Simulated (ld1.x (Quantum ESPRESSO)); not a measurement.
Ba: RRKJ pseudisation with PBE, fully relativistic reference atom.

ld1.x (Quantum ESPRESSO) 7.5 was run on this input:

```
&input
   title='Ba', zed=56., rel=2, dft='PBE', iswitch=3,
   config='[Xe] 5d1 6s1 6p0', rel_dist='average',
   nld=5, rlderiv=4.55, eminld=-4.0, emaxld=5.0, deld=0.02
 /
 &inputp
   pseudotype=2, tm=.false., lloc=-1, rcloc=3.45,
   nlcc=.true., rcore=1.60,
   file_pseudopw='Ba.UPF', file_wfcaegen='ae.wfc', file_wfcncgen='nc.wfc', file_beta='beta', file_chi='chi'
 /
3
5S  1  0   2.00   0.00  1.65  1.65  0.0
5P  2  1   6.00   0.00  2.10  2.10  0.0
5D  3  2   1.00   0.00  4.20  4.20  0.0
 &test
   configts(1)='5s2 5p6 5d1 6s1 6p0'
 /
```

Command:

```bash
ld1.x < Ba.in > Ba.out
```

The program printed (shortened: banner, matrices, multipoles, cross overlaps and the repeated all-electron block are left out):

```
[... start of the log left out ...]

      Generating local potential from pseudized AE potential:
      Matching radius rcloc =   3.4500

      Local pseudo, rcloc= 3.489 Estimated cut-off energy=     2.03 Ry

      Computing core charge for nlcc:

       r > 1.61 : true rho core
       r < 1.61 : rho core = a sin(br)/r    a=   1.81  b=   1.75

      Integrated core pseudo-charge :   2.92

     Fully relativistic calculation: |psi|^2

     Wfc 5S LC norm =  0.99982478 SC norm =  0.00017522 missing  0.00000000

     Wfc 5P LC norm =  0.99986494 SC norm =  0.00013505 missing  0.00000001

     Wfc 5P LC norm =  0.99987620 SC norm =  0.00012377 missing  0.00000003

     Wfc 5D LC norm =  0.99996399 SC norm =  0.00003600 missing  0.00000002

     Wfc 5D LC norm =  0.99996604 SC norm =  0.00003245 missing  0.00000151
     Message from routine compute phi:
     negative determinant

      ld=  -0.396319 f2ae -1.481056 faenor  0.536490
           0        1252        1251   99.449334081535781

 %%%%%%%%%%%%%%%%%%%%%%%%%%%%%%%%%%%%%%%%%%%%%%%%%%%%%%%%%%%%%%%%%%%%%%%%%%%%%%
     Error in routine compute_chi (1):
     n is too large
 %%%%%%%%%%%%%%%%%%%%%%%%%%%%%%%%%%%%%%%%%%%%%%%%%%%%%%%%%%%%%%%%%%%%%%%%%%%%%%

     stopping ...
```

The run stopped because the Bessel-function wave could not be built (negative determinant in compute_phi), and the routine for χ then failed on it.

The run took about 0.17 s on one core of a shared server CPU.
